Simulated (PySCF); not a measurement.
**Computed structure and properties of [Tb(mal)]2+**

System: [Tb(mal)]2+ (singlet in the valence; each metal's 4f electrons, 8 of them, lie in its core potential, out of spins and levels); start: template (C2v). Method: PySCF 2.14.0, RKS PBE0, Tb lcecp-1-SVP with ECP54, O def2-SVP, C def2-SVP, H def2-SVP; non-relativistic Hamiltonian with scalar-relativistic core potentials where named; density fitting; no spin-orbit coupling.

Input of the relaxation:

```python
mol = gto.M(atom='''
Tb     0.00000     0.00000    -0.88588
O      1.40000    -0.00000     1.13692
O     -1.40000     0.00000     1.13692
C      1.24000    -0.00000     2.39692
C     -1.24000     0.00000     2.39692
C      0.00000     0.00000     3.05692
H      2.17000    -0.00000     2.99692
H     -2.17000     0.00000     2.99692
H      0.00000     0.00000     4.13692''',
    basis={'Tb': 'lcecp-1-SVP', 'O': 'def2-SVP', 'C': 'def2-SVP', 'H': 'def2-SVP'},
    ecp={'Tb': 'lcecp-1-SVP'},
    charge=2, spin=0)
mf = dft.RKS(mol, xc='PBE0')
mf.grids.atom_grid = (50, 194)  # f atoms: unpruned, at least (60, 302)
mf = mf.density_fit()  # fitting sets: Tb AutoAux, O def2-universal-JKFIT, C def2-universal-JKFIT, H def2-universal-JKFIT
mf.conv_tol = 1e-08; mf.max_cycle = 55
mf.kernel(dm0)  # dm0: converged density of the start geometry
# quasi-Newton relaxation in Cartesian coordinates to a largest gradient under 0.00045 Eh/bohr, steps kept in the point group
```

Run from Python with OMP_NUM_THREADS=2; the lines above give its settings. Where DIIS fails, smearing, a level shift and second-order steps follow.
It took 40 s on 2 threads of Arm Neoverse V1, on a shared host, from the converged density of the start.

Course of the relaxation:

```json
{"step": "0", "energy above end (eV)": "1.9357", "largest force component within the symmetry (eV/Å)": "5.817"}
{"step": "1", "energy above end (eV)": "0.9848", "largest force component within the symmetry (eV/Å)": "5.154"}
{"step": "2", "energy above end (eV)": "0.0687", "largest force component within the symmetry (eV/Å)": "1.748"}
{"step": "3", "energy above end (eV)": "0.0156", "largest force component within the symmetry (eV/Å)": "0.763"}
{"step": "4", "energy above end (eV)": "0.0008", "largest force component within the symmetry (eV/Å)": "0.092"}
{"step": "5", "energy above end (eV)": "0.0001", "largest force component within the symmetry (eV/Å)": "0.032"}
{"step": "6", "energy above end (eV)": "0.0000", "largest force component within the symmetry (eV/Å)": "0.017"}
{"step": "7", "energy above end (eV)": "0.0000", "largest force component within the symmetry (eV/Å)": "0.001"}
```

Relaxed geometry (C2v):

```xyz
9

Tb    0.0000    0.0000   -0.5208
O     1.2986    0.0000    1.0704
O    -1.2986    0.0000    1.0704
C     1.2170    0.0000    2.3704
C    -1.2170    0.0000    2.3704
C     0.0000    0.0000    3.0473
H     2.1763    0.0000    2.9106
H    -2.1763    0.0000    2.9106
H     0.0000    0.0000    4.1400
```

| contact | Å |
| --- | --- |
| Tb1–O2 (mal) | 2.054 |

On the finer grid (75, 302):

```yaml
HOMO: -16.93 eV
LUMO: -12.38 eV
Dipole_about_the_centre_of_mass: 0.16 D
Set_of_Mulliken_populations_of_Tb1_outside_the_core_potential: s 2.11, p 6.09, d 0.90, f 0.06
D3_BJ_dispersion_energy_not_in_the_energies: -0.194 eV
```

```
atom  Mulliken (e)  Löwdin (e)  spin (e)
 Tb1          1.84        1.56      0.00
  O2         -0.42       -0.16      0.00
  O3         -0.42       -0.16      0.00
  C4          0.32        0.27      0.00
  C5          0.32        0.27      0.00
  C6         -0.13       -0.08      0.00
  H7          0.17        0.09      0.00
  H8          0.17        0.09      0.00
  H9          0.16        0.10      0.00
```

The 4f levels lie in the core potential and are missing. Their spin isn't counted.

On the grid (50, 194), as all that follows. Harmonic modes: a minimum; lowest 164 cm⁻¹ (negative: unstable), highest 3245 cm⁻¹, zero-point energy 1.574 eV.

Taking off one mal (charge -1, singlet; the rest: singlet) in vacuum, both parts rigid, costs 26.45 eV; the small basis without counterpoise inflates it. Most of it is the attraction of opposite charges; other ways to part are cheaper, and one spin state was tried for the rest.

Rigid scan of mal along the line from its metal:

```tsv
distance to the donors' midpoint (Å)	energy (eV)
1.29	1.684
1.39	0.688
1.49	0.157
1.59	0.000
1.69	0.130
1.79	0.473
1.99	1.548
```

One start shape was tried, so this needn't be the lowest isomer.

An lcecp potential fixes the number of 4f electrons, so in runs with it no electron can move into or out of that shell.
